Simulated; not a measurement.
Two isomers of CH7ClGeSi: A = `ClC[SiH2][GeH3]`, B = `[CH3][GeH]([SiH3])[Cl]`.

Calculated with an electronic-structure code (gas phase, PBE0-D4/def2-TZVP geometries, no zero-point term in ΔE). CBS: MP2 limit from def2 TZ/QZ plus the TZ coupled-cluster correction, frozen cores. Functionals use def2-TZVPP. B3LYP here is the variant with VWN-RPA as its local correlation; programs differ in this. For Ge outer-core shells are correlated without core-valence functions, which leaves a few kJ/mol of doubt a bond. Scalar relativity is left out up to krypton. One conformer a species, not always the lowest.

Which isomer does CCSD(T)/CBS put lower? Give the gap. (An estimate is asked.)

The calculation gave: B, by 34.5 kcal/mol.

Give E(B) − E(A) in kcal/mol with PBE-D4, r2SCAN-D4, B3LYP-D4, CCSD(T)/def2-TZVPP, HF/def2-TZVPP, CCSD/def2-TZVPP, MP2/def2-TZVPP. (An estimate is asked.)

The calculation gave: PBE-D4 -33.1, r2SCAN-D4 -34.8, B3LYP-D4 -34.5, CCSD(T)/def2-TZVPP -35.0, HF/def2-TZVPP -37.7, CCSD/def2-TZVPP -35.4, MP2/def2-TZVPP -36.5. None reverses the order clearly.

Largest T1 diagnostic: 0.011.

In def2-TZVPP, CCSD(T) changes the Hartree–Fock value by +2.6 kcal/mol (the triples alone add +0.4 kcal/mol) and MP2 changes it by +1.2 kcal/mol. From PBE to PBE0 (25 % exact exchange), in def2-TZVPP and without D4, E(B) − E(A) moves by −1.0 kcal/mol.

Wall-clock times of runs on species here (11 atoms): PBE-D4/def2-TZVPP single point (2 runs), 2.9 to 3.2 s each; r2SCAN-D4/def2-TZVPP single point (2 runs), 6.5 s each; PBE0-D4/def2-TZVP relaxation (2 runs), 28 to 33 s each; CCSD(T)/def2-TZVPP single point (2 runs), 3.8 to 4 min each. They ran on 4 threads of Arm Neoverse V1. The hosts were shared, and the program was a development build.
